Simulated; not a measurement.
Values are calculated unless marked as measured or tabulated.
All-electron atom: Be3+ in 1s1.

Code: a radial shooting solver on a logarithmic mesh with Libxc functionals. Model: Dirac Kohn-Sham, LDA (Slater exchange, Perdew-Wang correlation), spin-unpolarised, spherical densities, point nucleus.

Energy parts (hartree):
total: -7.67991
kinetic: 7.63645
electron-nucleus: -15.63270
Hartree: 1.21579
exchange-correlation: -0.89944

Orbitals (lengths in bohr, moments of r in powers of bohr; <r^-3> diverges for s and p1/2):
[
 {"orbital": "1s1/2", "occ.": "1", "eigenvalue (hartree)": "-6.74838", "<r^-3>": "-", "<r^4>": "0.1020", "<r>": "0.3864"}
]

The highest occupied level is 1s1/2 at -183.63 eV. For comparison, the ionisation energy in NIST's Atomic Spectra Database is 217.72 eV (theoretical). In exact Kohn-Sham theory the highest level is minus the ionisation energy, but local and semilocal functionals leave it too shallow, through self-interaction and a potential that decays too fast; potentials with the right tail come closer. The density falls to 0.001 e/bohr^3 at r = 1.28 bohr. Summed over all electrons, <r^2> = 0.2002 bohr^2, which gives a Langevin (diamagnetic) susceptibility term of -0.159 x 10^-6 cm^3/mol.

Beside tabulated values, note that spin-unpolarised runs miss the spin-polarisation part of the exchange energy of open shells.

Cost: the run behind this took 0.03 s of wall time on one thread (processor not recorded).
